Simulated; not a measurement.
Species: Pu XLII. Configuration: [Kr] 4d10 4f7.

All-electron calculation, scalar-relativistic Kohn-Sham, PBE, spin-unpolarised, spherical densities, point nucleus. Program: a radial shooting solver on a logarithmic mesh with Libxc functionals.

Energy parts (hartree):
total: -28592.6928
kinetic: 34170.3126
electron-nucleus: -69527.0121
Hartree: 7188.1715
exchange-correlation: -424.1648

Orbitals (lengths in bohr, moments of r in powers of bohr; <r^-3> diverges for s and p1/2; r(max) is where P^2 peaks; r(90%) holds 90 % of the orbital's charge):
[
 {"orbital": "1s", "occ.": "2", "eigenvalue (hartree)": "-4558.841", "<r^-3>": "-", "<r^2>": "0.0002455", "r(max)": "0.007795", "r(90%)": "0.0245"},
 {"orbital": "2s", "occ.": "2", "eigenvalue (hartree)": "-907.9826", "<r^-3>": "-", "<r^2>": "0.003658", "r(max)": "0.04665", "r(90%)": "0.0867"},
 {"orbital": "2p", "occ.": "6", "eigenvalue (hartree)": "-758.3900", "<r^-3>": "52160", "<r^2>": "0.003315", "r(max)": "0.04015", "r(90%)": "0.0851"},
 {"orbital": "3s", "occ.": "2", "eigenvalue (hartree)": "-274.5652", "<r^-3>": "-", "<r^2>": "0.02328", "r(max)": "0.1321", "r(90%)": "0.209"},
 {"orbital": "3p", "occ.": "6", "eigenvalue (hartree)": "-233.1742", "<r^-3>": "12880", "<r^2>": "0.02513", "r(max)": "0.1354", "r(90%)": "0.220"},
 {"orbital": "3d", "occ.": "10", "eigenvalue (hartree)": "-198.9242", "<r^-3>": "1402", "<r^2>": "0.02090", "r(max)": "0.1107", "r(90%)": "0.207"},
 {"orbital": "4s", "occ.": "2", "eigenvalue (hartree)": "-110.3467", "<r^-3>": "-", "<r^2>": "0.1006", "r(max)": "0.2888", "r(90%)": "0.425"},
 {"orbital": "4p", "occ.": "6", "eigenvalue (hartree)": "-96.16370", "<r^-3>": "3802", "<r^2>": "0.1149", "r(max)": "0.3075", "r(90%)": "0.457"},
 {"orbital": "4d", "occ.": "10", "eigenvalue (hartree)": "-82.81289", "<r^-3>": "395.2", "<r^2>": "0.1191", "r(max)": "0.3063", "r(90%)": "0.472"},
 {"orbital": "4f", "occ.": "7", "eigenvalue (hartree)": "-69.65174", "<r^-3>": "95.37", "<r^2>": "0.1048", "r(max)": "0.2571", "r(90%)": "0.455"}
]

The highest occupied level is 4f at -1895.3 eV. The density falls to 0.001 e/bohr^3 at r = 0.97 bohr. Summed over all electrons, <r^2> = 3.249 bohr^2, which gives a Langevin (diamagnetic) susceptibility term of -2.57 x 10^-6 cm^3/mol. For comparison, the ionisation energy in NIST's Atomic Spectra Database is 1890 eV (theoretical). In exact Kohn-Sham theory the highest level is minus the ionisation energy; the functional's error, spin-orbit coupling or QED terms that a run lacks, the filling of open shells and the uncertainty of a tabulated value can all part the two.

Beside tabulated values, note that spin-unpolarised runs miss the spin-polarisation part of the exchange energy of open shells, and scalar-relativistic runs lack spin-orbit coupling.

Run time: the run behind this took 0.14 s (wall time) on one thread (processor not recorded).
